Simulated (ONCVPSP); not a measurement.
Building the ONCV potential for Mo (PBEsol, scalar-relativistic).

* Element: Mo (Z = 42)
* Generator: ONCVPSP 4.0.1
* Type: optimised norm-conserving Vanderbilt (ONCV)
* Functional: PBEsol
* Relativity: scalar-relativistic
* Frozen core: [Kr]
* Valence charge: 6
* Reference configuration: 4d5 5s1
* Partial waves: 5s: rc 2.85 bohr, ncon 4, nbas 7, qcut 2 1/bohr, 2 projectors, debl 3.9 Ha; p scattering state at 0.07 Ha: rc 2.45 bohr, ncon 4, nbas 8, qcut 2.8 1/bohr, 2 projectors, debl 0.4 Ha; 4d: rc 1.50 bohr, ncon 4, nbas 9, qcut 5.7 1/bohr, 2 projectors, debl 2.5 Ha
* Local potential: polynomial inside 1.35 bohr (lpopt 4, dvloc0 0 Ha)
* Core correction: Teter function, fcfact 4, rcfact 1.2

All-electron outer shells of the reference configuration (PBEsol, scalar-relativistic, ld1.x):

| shell | level (eV) | outermost node (bohr) | outermost maximum (bohr) |
| --- | --- | --- | --- |
| 4p | -38.46 | 0.52 | 1.06 |
| 5s | -4.12 | 1.34 | 2.93 |
| 4d | -3.77 | 0.53 | 1.38 |

What the tests gave:

- Cutoffs needed: 25 Ha and 119 Ha (the cutoffs (Ha) at which the residual kinetic energy of the hardest occupied pseudo-wave falls to 1 and 0.1 mHa per electron)
- Ghost test: ghosts flagged at negative energy: p at -42.9 eV (a further GHOST(-) flag falls on a real empty level of the atom); GHOST(+) flagged for p at 10.8 eV, s at 20.4 eV, p at 597.7 eV; a true bound ghost makes a file unfit for plane-wave use
- Configuration tests: 1 of 4 tests not solved or not reliable
- rms error of d²Exc/dni dnj: 7.29 mHa without and 3.75 mHa with the model core

Generation and tests took about 3.5 s on one core of a shared server CPU.
